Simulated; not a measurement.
Values are calculated unless marked as measured or tabulated.
Te2+, configuration [Kr] 4d10 5s2 5p2 (the NIST ground configuration).

Level of theory: Dirac Kohn-Sham, AM05, spin-unpolarised, spherical densities, finite nucleus; open shells are shared between the two j in proportion to 2j + 1; Fermi nuclear charge, rms radius 4.7423 fm (a radial shooting solver on a logarithmic mesh with Libxc functionals).

Energy parts (eV):
part                       energy
total                 -184770.122
kinetic                195353.439
electron-nucleus      -448031.652
Hartree                 72534.595
exchange-correlation    -4626.504

Orbitals (lengths in bohr, moments of r in powers of bohr; <r^-3> diverges for s and p1/2; r(max) is where P^2 peaks):
orbital      occ.  eigenvalue (eV)   r(max)      <r>  <r^-3>     <r^2>
1s1/2           2        -31590.80  0.01795  0.02783       -  0.001050
2s1/2           2        -4860.496   0.1016   0.1195       -   0.01690
2p1/2           2        -4556.738  0.07797   0.1009       -   0.01251
2p3/2           4        -4282.704  0.08268   0.1064    4900   0.01381
3s1/2           2        -982.4853   0.2931   0.3222       -    0.1188
3p1/2           2        -857.4840   0.2794   0.3125       -    0.1135
3p3/2           4        -806.4064   0.2900   0.3239   932.4    0.1218
3d3/2           4        -585.4110   0.2359   0.2948   148.5    0.1030
3d5/2           6        -574.7180   0.2389   0.2984   137.7    0.1055
4s1/2           2        -183.2887   0.7012   0.7647       -    0.6613
4p1/2           2        -140.2802   0.7213   0.8013       -    0.7327
4p3/2           4        -130.5081   0.7460   0.8302   178.4    0.7864
4d3/2           4         -61.7969   0.8058   0.9615   21.04     1.085
4d5/2           6         -60.3158   0.8148   0.9736   19.32     1.113
5s1/2           2         -32.7501    1.752    1.972       -     4.372
5p1/2    0.666667         -23.0635    1.990    2.278       -     5.867
5p3/2     1.33333         -21.9703    2.063    2.359   19.97     6.286
6s1/2           0         -10.2677    4.252    4.576       -     23.39

The highest occupied level is 5p3/2 at -21.970 eV. Summed over all electrons, <r^2> = 40.10 bohr^2, which gives a Langevin (diamagnetic) susceptibility term of -31.8 x 10^-6 cm^3/mol. For comparison, the ionisation energy in NIST's Atomic Spectra Database is 27.84 eV (measured). In exact Kohn-Sham theory the highest level is minus the ionisation energy, but local and semilocal functionals leave it too shallow, through self-interaction and a potential that decays too fast; potentials with the right tail come closer.

Beside tabulated values, note that spin-unpolarised runs miss the spin-polarisation part of the exchange energy of open shells.

The run behind this took 0.16 s of wall time on one thread (processor not recorded).
